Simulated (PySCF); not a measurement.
**Question.** What does the PBE0-D3(BJ)/def2-SVP structure of Nb(C5H4Me)2(CN)2 (`C[c-]12->[Nb+2]3456789([C]#N)([C]#N)(<-[cH]([cH]->3[cH]->41)[cH]->52)<-[cH]1[cH]->6[cH]->7[c-]->8(C)[cH]->91`) [radical] look like in three dimensions? (Doublet state.)

**Answer.** 
```xyz
31
C14H14N2Nb angstrom
Nb     0.098    0.287   -0.133
C      0.478    0.405    2.246
C      1.836    0.474    2.859
C     -0.355    1.507    1.881
C     -1.584    0.999    1.399
C     -1.530   -0.423    1.470
C     -0.271   -0.784    1.997
H      2.435   -0.402    2.575
H      1.751    0.496    3.957
H      2.371    1.374    2.529
H     -0.073    2.556    1.949
H     -2.424    1.591    1.039
H     -2.319   -1.114    1.175
H      0.088   -1.797    2.167
C     -0.759   -0.923   -2.007
C     -1.001   -2.396   -1.971
C     -1.677    0.114   -1.679
C     -1.054    1.374   -1.913
C      0.248    1.122   -2.405
C      0.439   -0.279   -2.446
H     -0.102   -2.931   -1.633
H     -1.262   -2.765   -2.976
H     -1.831   -2.651   -1.297
H     -2.697   -0.038   -1.327
H     -1.498    2.357   -1.758
H      0.989    1.874   -2.667
H      1.352   -0.788   -2.750
C      1.723    1.695   -0.115
N      2.570    2.497   -0.071
C      1.577   -1.271   -0.071
N      2.318   -2.172   -0.029
```

Orientation and origin are arbitrary. Atoms count from 1 in this order. The C–C distances run from 1.412 Å (C6–C7) to 1.493 Å (C15–C16), a spread of 0.081 Å. Of the pairs four or more bonds apart, H10···C28 is among the closest relative to their van der Waals radii: 2.74 Å, 95 % of the sum of Bondi's values. Nb1 (niobium bonded to 12 C) has angles from 34.1° to 171.7°. The C–Nb distances run from 2.150 Å (Nb1–C30) to 2.426 Å (Nb1–C19), a spread of 0.276 Å.

Bonds between heavy atoms (Å): Nb1–C2 2.412, Nb1–C4 2.397, Nb1–C5 2.383, Nb1–C6 2.392, Nb1–C7 2.413, Nb1–C15 2.390, Nb1–C17 2.360, Nb1–C18 2.383, Nb1–C19 2.426, Nb1–C20 2.406, Nb1–C28 2.150, Nb1–C30 2.150, C2–C3 1.491, C2–C4 1.430, C2–C7 1.427, C4–C5 1.414, C5–C6 1.424, C6–C7 1.412, C15–C16 1.493, C15–C17 1.423, C15–C20 1.429, C17–C18 1.426, C18–C19 1.415, C19–C20 1.415, C28–N29 1.167, C30–N31 1.167.

Computed with PySCF, PBE0-D3(BJ)/def2-SVP geometry optimisation, gas phase, def2 core potentials past Kr.

Point group: C1 (no symmetry element, even within 0.4 Å). Stationary, but not proved a minimum. ⟨S²⟩ = 0.760 (exact for a doublet: 0.75). Torsions: Nb1–C2–C4–Nb1 0°, Nb1–C2–C7–Nb1 0°, Nb1–C4–C5–Nb1 0°, Nb1–C5–C6–Nb1 0°, Nb1–C6–C7–Nb1 0°.

Run time: the PBE0-D3(BJ)/def2-SVP geometry optimisation behind this (31 atoms in its input) took 68 min of wall time on one thread of Arm Neoverse V2, with a peak memory of 2 GiB. The host was shared with other jobs.
